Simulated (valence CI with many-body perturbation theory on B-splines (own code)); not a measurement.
Valence orbitals of At LXXIII

Method: relativistic CI+MBPT: three valence electrons over a frozen Dirac-Fock core [Ne], a basis of 11 s, 11 p, 10 d, 8 f, 5 g, 2 h functions for each j, with the one-electron correlation potential Σ1, the two-electron term Σ2, the three-electron term Σ3, Breit, model QED; selected CI, second order for the rest, scaled by the run's own slope (own B-spline code, finite nucleus).

No measured spectrum was set against this ion. As an estimate, large intervals hold to a few tenths of a per cent, small ones and those within an open d or f shell to about a per cent.

These are the spectroscopic orbitals of the CI (the correlating ones are not listed), shaped by the core and the other valence electrons. h is the expectation value of the core's Dirac-Fock operator, without the valence repulsion; Σ1 is computed up to l = 3 at one energy for each symmetry, that of its lowest orbital but kept below the first core excitation, so for empty shells it is not the orbital's own correlation shift; Breit and QED include the response of the core.

| Orbital | h (hartree) | Σ1 (cm⁻¹) | Breit (cm⁻¹) | QED (cm⁻¹) | ⟨r⟩ (bohr) |
| --- | --- | --- | --- | --- | --- |
| 3s1/2 | -367.95 | -8031 | 80903 | 70680 | 0.1531 |
| 4s1/2 | -199.33 | -2727 | 31266 | 28411 | 0.2842 |
| 5s1/2 | -124.59 | -1257 | 14878 | 13939 | 0.4572 |
| 6s1/2 | -85.131 | -688 | 8313 | 7854 | 0.6709 |
| 7s1/2 | -61.811 | -418 | 5111 | 4852 | 0.9258 |
| 8s1/2 | -46.901 | -274 | 3366 | 3205 | 1.222 |
| 3p1/2 | -360.55 | -10683 | 136419 | 8152 | 0.1429 |
| 4p1/2 | -196.28 | -3570 | 52808 | 3279 | 0.2759 |
| 5p1/2 | -123.07 | -1655 | 25292 | 1629 | 0.4501 |
| 6p1/2 | -84.264 | -908 | 14186 | 924 | 0.6653 |
| 7p1/2 | -61.273 | -553 | 8743 | 573 | 0.9216 |
| 8p1/2 | -46.544 | -362 | 5768 | 380 | 1.219 |
| 3p3/2 | -333.55 | -8342 | 68533 | 12433 | 0.1562 |
| 4p3/2 | -185.22 | -2964 | 27099 | 5083 | 0.2935 |
| 5p3/2 | -117.52 | -1410 | 15091 | 2553 | 0.4723 |
| 6p3/2 | -81.098 | -785 | 8559 | 1459 | 0.6920 |
| 7p3/2 | -59.3 | -483 | 5317 | 910 | 0.9529 |
| 8p3/2 | -45.233 | -318 | 3530 | 606 | 1.254 |
| 3d3/2 | -325.26 | -10753 | 60165 | -1388 | 0.1327 |
| 4d3/2 | -182.06 | -3106 | 22136 | -356 | 0.2720 |
| 5d3/2 | -115.97 | -1399 | 10582 | -138 | 0.4523 |
| 6d3/2 | -80.223 | -762 | 5914 | -67.5 | 0.6736 |
| 7d3/2 | -58.757 | -464 | 3644 | -38.0 | 0.9360 |
| 3d5/2 | -319.23 | -8885 | 28742 | 1735 | 0.1367 |
| 4d5/2 | -179.47 | -2547 | 10331 | 914 | 0.2769 |
| 5d5/2 | -114.63 | -1151 | 5114 | 502 | 0.4583 |
| 6d5/2 | -79.45 | -629 | 2865 | 300 | 0.6807 |
| 7d5/2 | -58.271 | -384 | 1770 | 192 | 0.9443 |
| 4f5/2 | -177.84 | -2623 | 2342 | -395 | 0.2398 |
| 5f5/2 | -113.82 | -1276 | 1603 | -204 | 0.4222 |
| 6f5/2 | -78.99 | -719 | 984 | -118 | 0.6456 |
| 7f5/2 | -57.985 | -446 | 654 | -74.1 | 0.9101 |
| 4f7/2 | -176.71 | -2412 | 762 | 232 | 0.2423 |
| 5f7/2 | -113.24 | -1165 | 515 | 118 | 0.4250 |
| 6f7/2 | -78.652 | -655 | 302 | 68.2 | 0.6489 |
| 7f7/2 | -57.771 | -405 | 201 | 43.1 | 0.9139 |
| 5g7/2 | -113.11 |  | 57.5 | -105 | 0.3723 |
| 6g7/2 | -78.572 |  | 56.6 | -61.4 | 0.5965 |
| 7g7/2 | -57.719 |  | 43.6 | -39.0 | 0.8618 |
| 5g9/2 | -112.77 |  | 14.0 | 79.9 | 0.3742 |
| 6g9/2 | -78.374 |  | 13.6 | 45.9 | 0.5985 |
| 7g9/2 | -57.594 |  | 10.1 | 28.8 | 0.8641 |
| 6h9/2 | -78.364 |  |  |  | 0.5307 |
| 6h11/2 | -78.233 |  |  |  | 0.5322 |

Among the shells of the start configuration 3s2 3p1, Σ1 is largest in size for 3p1/2, where it is 0.014 % of h.

Lowest root of each symmetry, sizes in configuration state functions:

| J | Parity | Roots | Reference | Variational | Second order | Change by selected CI (cm⁻¹) | Change by second order (cm⁻¹) |
| --- | --- | --- | --- | --- | --- | --- | --- |
| 1/2 | even | 17 | 93 | 10184 | 8415 | -7037 | 0 |
| 3/2 | even | 23 | 146 | 16407 | 19475 | -4393 | 0 |
| 5/2 | even | 21 | 149 | 18165 | 20187 | -5509 | -1 |
| 7/2 | even | 12 | 108 | 16761 | 14953 | -6614 | -1 |
| 9/2 | even | 8 | 68 | 13264 | 20221 | -6157 | -2 |
| 11/2 | even | 2 | 27 | 7344 | 14099 | -11403 | -3 |
| 1/2 | odd | 17 | 93 | 10173 | 8410 | -6853 | 0 |
| 3/2 | odd | 25 | 149 | 17068 | 18865 | -6082 | 0 |
| 5/2 | odd | 20 | 148 | 17712 | 23124 | -6194 | -1 |
| 7/2 | odd | 14 | 115 | 16134 | 21561 | -6663 | -1 |
| 9/2 | odd | 7 | 66 | 12221 | 18855 | -3818 | -2 |
| 11/2 | odd | 3 | 31 | 8983 | 17353 | -8286 | -2 |

Cost: the calculation behind this needed 67 s of wall time on one thread of Arm Neoverse V1. The host was shared with other jobs.
